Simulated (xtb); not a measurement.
BiCl2 (SMILES [Cl][Bi+][Cl]), charge +1, singlet, at a GFN2-xTB geometry (such geometries of metal compounds can be far from the true shape). Base run: GFN2-xTB run with xtb.

Geometry (Å):
```xyz
3

Bi     0.3110    -0.0287     0.3622
Cl     0.5587     0.4004    -1.9895
Cl    -2.0770    -0.2601     0.2210
```
Charge +1, spin multiplicity 1.
All else is at xtb's defaults.
Base energy -11.05126 Eh.

Each row names what was changed in the base input (with any setting that the change needs).

```csv
change,ΔE vs base (eV),SCF cycles
base,0.00,16
charge = 0; multiplicity = 2,-12.49,12
charge = 1; multiplicity = 5,9.91,22
charge = 2; multiplicity = 4,23.93,18
charge = 2; multiplicity = 2,20.76,21
charge = 1; multiplicity = 3,2.37,16
charge = 3; multiplicity = 1,48.30,34
```

All states are at the same geometry, so the differences are vertical. In GFN-xTB differences between charges lack an empirical shift and aren't ionisation energies, and spin states lack spin polarisation.
